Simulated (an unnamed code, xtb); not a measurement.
# Ranking isomers of C5H2ClN

4 gas-phase structures of C5H2ClN, from a drawn sample of its isomers (lower ones may exist). Each was relaxed with GFN2-xTB:

A. `N#CC#C/C=C\Cl`, a singlet
B. `C=C(Cl)C#CC#N`, a singlet
C. `C=C1C(Cl)=C1C#N`, a singlet
D. `C#C/C(C#N)=C/Cl`, a singlet

Q: Estimate their order in r2SCAN-D4/def2-SVP energy at these geometries, lowest first.

A: Calculated order at r2SCAN-D4/def2-SVP: A (0.0), B (16.3), D (41.4), C (94.0) kJ/mol.

Energies above the lowest of each column, in kJ/mol; the last columns are at B3LYP/def2-SVP geometries and were run for some of them only (a dash: not run or not comparable):

```json
{"structure": "A", "GFN2-xTB": "0.0", "HF/STO-3G": "0.0", "r2SCAN-D4/def2-SVP": "0.0", "B3LYP/def2-SVP": "0.0", "CCSD(T)/def2-SVP + ΔMP2/def2-TZVPP": "0.0"}
{"structure": "B", "GFN2-xTB": "2.8", "HF/STO-3G": "1.7", "r2SCAN-D4/def2-SVP": "16.3", "B3LYP/def2-SVP": "14.7", "CCSD(T)/def2-SVP + ΔMP2/def2-TZVPP": "10.5"}
{"structure": "D", "GFN2-xTB": "20.2", "HF/STO-3G": "26.6", "r2SCAN-D4/def2-SVP": "41.4", "B3LYP/def2-SVP": "37.9", "CCSD(T)/def2-SVP + ΔMP2/def2-TZVPP": "17.7"}
{"structure": "C", "GFN2-xTB": "72.3", "HF/STO-3G": "132.8", "r2SCAN-D4/def2-SVP": "94.0", "B3LYP/def2-SVP": "–", "CCSD(T)/def2-SVP + ΔMP2/def2-TZVPP": "–"}
```

Every level run on A puts it lowest or level with the lowest. Frequencies (GFN2-xTB) were run for A, B, D alone. ΔMP2 is the change of the MP2 energy from the smaller to the larger basis.

Over these structures GFN2-xTB departs from r2SCAN-D4/def2-SVP by 7.3 kJ/mol on average once a common shift is removed. The r2SCAN-D4/def2-SVP energy: about 2.8 s on a shared host (unnamed code).

Hardware used for the timed run behind this: 2 threads of Intel Xeon Platinum 8175M (Skylake/Cascade Lake). The machine was shared with other jobs. The unnamed code was a development build.
